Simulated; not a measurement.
Relaxation path of [H3O3Si]+ (multiplicity 1). Calculation: PBE0/def2-TZVP, unrestricted.

```xyz
7

O     -1.1923    -0.9381    -0.6422
Si    -0.0396    -0.1056    -0.0417
O     -0.2526     1.4313     0.1149
O      1.1892    -0.9674     0.2929
H     -2.0221    -0.6902    -0.9698
H      0.2463     2.1905     0.5195
H      2.0711    -0.9206     0.7264
```
Charge +1, spin multiplicity 1.

Energy above the end point at the optimiser's evaluations (trial steps that it rejected included):

(evaluation, kcal/mol): (1, 3.02); (2, 1.01); (3, 0.69); (4, 0.46); (5, 0.11); (6, 0.05); (7, 0.00); (8, 0.00)

Distances along the way (Å):

```csv
evaluation,O1–H5,O3–H6,Si2–O4
1,0.93,0.99,1.54
2,0.95,0.97,1.54
3,0.96,0.96,1.55
5,0.97,0.96,1.56
6,0.96,0.96,1.56
8,0.96,0.96,1.56
```

Outcome: the intended bonds are there; minimum (Cs). No other multiplicity that converged ends lower. <S²> = 0.00.
